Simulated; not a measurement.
Task: Coulomb parameter of the 6d shell of the rutherfordium ion Rf2+ in the model configuration [Rn] 5f14 6d1 7s1, as a second difference U = [E(n + 0.5) + E(n - 0.5) - 2 E(n)] / (0.5)^2 with all orbitals relaxed. "Bare": the charge of the atom changes with n. "Screened": the 7s shell takes up the change at fixed total charge, which measures U(6d,6d) + U(7s,7s) - 2 U(6d,7s). All-electron calculation, scalar-relativistic Kohn-Sham, BLYP, spin-unpolarised, spherical densities, finite nucleus; Fermi nuclear charge, rms radius 5.95 fm (estimated from 0.836 A^(1/3) + 0.57 fm). Program: a radial shooting solver on a logarithmic mesh with Libxc functionals. Estimate both.

Result: U(bare) = 9.203 eV, U(screened by 7s) = 0.331 eV, against the Slater integral F0(6d,6d) = 10.741 eV with frozen orbitals.

Time and hardware: 5 timed runs behind this took 0.21 to 0.22 s of wall time each (median 0.21 s), on one thread of Arm Neoverse V1. The hosts were shared with other jobs, which can slow a run.
